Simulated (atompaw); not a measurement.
## P (Z = 15): PAW (atompaw) pseudisation with PBE, scalar-relativistic reference atom.

- Element: P
- Generator: atompaw 4.2.0.5
- Type: PAW
- Functional: PBE
- Relativity: scalar-relativistic
- Frozen core: [Ne]
- Valence charge: 5
- Reference configuration: 3s2 3p3
- Partial waves: 3s (bound): rc 1.85 bohr; 3s channel at 3.85 Ry: rc 1.85 bohr; 3p (bound): rc 1.85 bohr; 3p channel at 0.75 Ry: rc 1.60 bohr
- Local potential: bessel scheme, radius 1.65 bohr
- Core correction: smooth core density matched at 1.65 bohr
- Augmentation charge: sinc compensation charge, radius 1.50 bohr; PAW radius 1.85 bohr; waves and projectors: custom rrkj gramschmidtortho

All-electron outer shells of the reference configuration (PBE, scalar-relativistic, ld1.x):

```csv
shell,level (eV),outermost node (bohr),outermost maximum (bohr)
2s,-173.99,0.14,0.42
2p,-124.49,–,0.36
3s,-13.97,0.65,1.58
3p,-5.51,0.64,1.83
```

(1) Estimate the cutoffs (Ry, on a coarse ladder) from which the occupation-weighted sum of valence levels, in a spherical-Bessel basis at the reference potential, stays within 10 and 1 mRy of its value at 400 Ry.

(2) What does a ghost test show?

(3) Is the overlap operator S = 1 + Σ q|β⟩⟨β| positive definite (Bessel basis up to 400 Ry)?

(4) Which valence shell sets the plane-wave cutoff?

Answers

(1) 15 Ry and 21 Ry.

(2) No extra level below or beside the all-electron valence levels (s, p, d, f tested).

(3) Yes: its lowest eigenvalue is 0.63 (s channel).

(4) 3p: its level needs 18 Ry to come within 1 mRy, against 6 Ry for 3s.

Time and hardware: the atompaw run behind this took 1.8 s of wall time on one thread (processor not recorded).
